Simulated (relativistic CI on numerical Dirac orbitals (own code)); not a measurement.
## Radial parameters of Fl XXII

These numbers are calculated, not measured: Dirac-Coulomb-Breit CI, separate exchange-only KLI orbitals for each configuration, model QED (radiative potential, 1s self-energy scaled to tabulated hydrogen-like ionisation energies up to Z = 110 and extrapolated), unscaled Slater integrals (own radial code, finite nucleus).

Slater integrals F^k, G^k are unscaled and averaged over j, outside the closed core [Xe] 4f14 5d10 6p6; ζ comes from projecting the Hamiltonian with its Breit term on Σ l·s of the shell.

- 5f7 6s2: F^2(5f,5f) = 166940, F^4(5f,5f) = 113190, F^6(5f,5f) = 85025, ζ(5f) = 19812 cm⁻¹; <r>(5f) = 0.6115, <r^2>(5f) = 0.4265 (bohr units).
- 5f9: F^2(5f,5f) = 165680, F^4(5f,5f) = 112280, F^6(5f,5f) = 84301, ζ(5f) = 19390 cm⁻¹; <r>(5f) = 0.6163, <r^2>(5f) = 0.4333 (bohr units).
- 5f8 6s: F^2(5f,5f) = 166310, F^4(5f,5f) = 112740, F^6(5f,5f) = 84664, ζ(5f) = 19600, G^3(5f,6s) = 64215 cm⁻¹; <r>(5f) = 0.6139, <r^2>(5f) = 0.4299, <r>(6s) = 0.8101, <r^2>(6s) = 0.7277 (bohr units).

Averages of the first 6 configurations, taken without configuration mixing, which lowers the lowest level and can move excited configurations by several eV; other configurations of the list can lie among them:

```csv
Configuration,Parity,States,Average energy above the lowest level (eV)
5f7 6s2,odd,3432,32.1
5f9,odd,2002,113.7
5f8 6s,even,6006,71.5
5f8 7s,even,6006,337.0
5f5 6s2 7s2,odd,2002,501.5
5f7 7s2,odd,3432,570.5
```

Time and hardware: the calculation behind this took 2.1 s (wall time) on one thread (processor not recorded).
